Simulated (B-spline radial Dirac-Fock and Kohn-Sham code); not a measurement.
Kohn-Sham estimates against Dirac-Fock for the levels of Ra

System: the free radium atom, configuration [Rn] 6d2 (not the ground configuration).

The density-functional columns are spherical, spin-unpolarised Dirac-Kohn-Sham results without Breit or QED terms: −ε is minus the orbital energy of the initial state and ΔSCF the difference of two total energies. The reference in the last column comes from Dirac-Fock (average of configuration) total-energy differences with a finite nucleus, the Breit interaction including its frequency dependence, and self-energy and vacuum-polarisation corrections. All numbers are from a radial atomic solver, in eV; a selection of levels is shown. For the 1s level of heavy atoms much of the gap between ΔSCF and the reference is the Breit and QED part, -629.9 eV here; for other levels the error of the functional can be larger.

```tsv
level	LDA −ε	LDA ΔSCF	Dirac-Fock
K (1s)	103821.4	104536.6	103914.8
L1 (2s)	19063.2	19198.4	19244.4
L2 (2p1/2)	18374.7	18551.5	18489.7
L3 (2p3/2)	15302.9	15443.5	15450.3
M1 (3s)	4726.9	4767.1	4835.2
M2 (3p1/2)	4410.3	4453.9	4495.8
M3 (3p3/2)	3711.2	3749.0	3797.5
M4 (3d3/2)	3194.1	3240.0	3256.2
M5 (3d5/2)	3049.0	3092.8	3113.5
N1 (4s)	1157.9	1175.5	1221.2
N2 (4p1/2)	1016.6	1034.3	1070.1
N3 (4p3/2)	838.4	854.5	890.8
N4 (4d3/2)	609.1	625.2	647.2
N5 (4d5/2)	575.9	591.7	613.9
N6 (4f5/2)	275.4	291.5	292.8
N7 (4f7/2)	267.2	283.0	284.9
O1 (5s)	240.4	249.0	263.2
O2 (5p1/2)	187.7	195.9	204.9
O3 (5p3/2)	148.3	155.8	166.0
O4 (5d3/2)	71.46	78.07	78.31
O5 (5d5/2)	65.88	72.30	72.72
P1 (6s)	34.16	38.28	40.23
P2 (6p1/2)	20.21	23.93	23.21
P3 (6p3/2)	14.57	17.96	17.38
P4,5 (6d)	1.18	3.28	2.28
```

Values without a named source are computed, but for edge energies of neutral atoms, which are taken from tables.
